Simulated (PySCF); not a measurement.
**A computed series [M(CO3)]2+**

Computed with PySCF 2.14.0, PBE0, def2-SVP on the ligands, density fitting, scalar-relativistic core potentials, no spin-orbit coupling, vacuum. Each member is relaxed from one template within its symmetry. Distances are means of the shortest metal–ligand contacts, charges and spins Mulliken's. lcecp potentials hold a fixed number of 4f electrons in the core, out of states, spins and gaps.

```csv
metal,basis on the metal,point group,M–CO3 (Å),charge on M (e),"strongest infrared band, degenerate modes summed (cm⁻¹)",unstable modes (below −25 cm⁻¹)
Ce,lcecp-2-SVP with ECP46,C2v,1.985,2.13,2119,0
Nd,lcecp-2-SVP with ECP48,C2v,1.971,2.05,2117,0
```

Q: What does the calculation give for Pr, lcecp-2-SVP with ECP47?

A: point group: C2v, M–CO3 (Å): 1.983, charge on M (e): 2.03, strongest infrared band, degenerate modes summed (cm⁻¹): 2117, unstable modes (below −25 cm⁻¹): 0.
```xyz
5

Pr    0.0000    0.0000   -0.5300
O     1.0850    0.0000    1.1294
O    -1.0850    0.0000    1.1294
C     0.0000    0.0000    2.0469
O     0.0000    0.0000    3.1964
```

From Ce to Nd the M–CO3 distance shrinks by 0.01 Å, the lanthanide contraction.

One start shape was tried for each, so a minimum needn't be the lowest isomer. Oxidation states forced by the potential, rare, strongly oxidising or of another configuration in reality: [Pr(CO3)]2+, [Nd(CO3)]2+.

Cost: 9 timed runs behind this (inputs of 5 atoms) needed 8.3 to 87 s of wall time each (median 28 s), on 2 threads of Arm Neoverse V1. The hosts were shared, so the times are rough.
